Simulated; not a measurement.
A geometry optimisation was started from the structure below. SnH3, start shape: trigonal planar.

```xyz
4

Sn     0.0000     0.0000     0.0000
H      1.7154     0.0000     0.0000
H     -0.8577     1.4856     0.0000
H     -0.8577    -1.4856     0.0000
```
Charge 0, spin multiplicity 2.

Task: Describe the outcome of relaxing it with PBE/def2-TZVP with def2 ECPs, unrestricted.

Result: After 3 energy evaluations the energy has fallen by 0.17 kcal/mol and the intended bonds are there, in a shape that is trigonal planar. The end point (D3h): first-order saddle, 656i cm⁻¹. The lowest imaginary mode moves mainly H2, H3, H4. The symmetry of the start probably held the run here.
Displaced along the imaginary mode, the structure relaxes by a further 6.88 kcal/mol and now the bonds are those of the previous point, in a shape that is pyramidal, angles summing to 328° (now against before: sorted bond angles differing by up to 11°). The end point (C3v): minimum.

Final distances Sn1–H2 1.732 Å, Sn1–H3 1.732 Å, Sn1–H4 1.732 Å; angles at Sn1 109, 109, 109°.

At the end point <S²> = 0.75. Spin–orbit coupling is left out, which matters for heavy atoms. Bonds are judged by distance (1.2 times the sum of covalent radii, 1.32 for bridging hydrogen, 1.5 where pieces are held stiffly; atoms across a flat four-ring of two O, N, S or halogen bridges, and doubly bridged s-block atoms, are not joined).
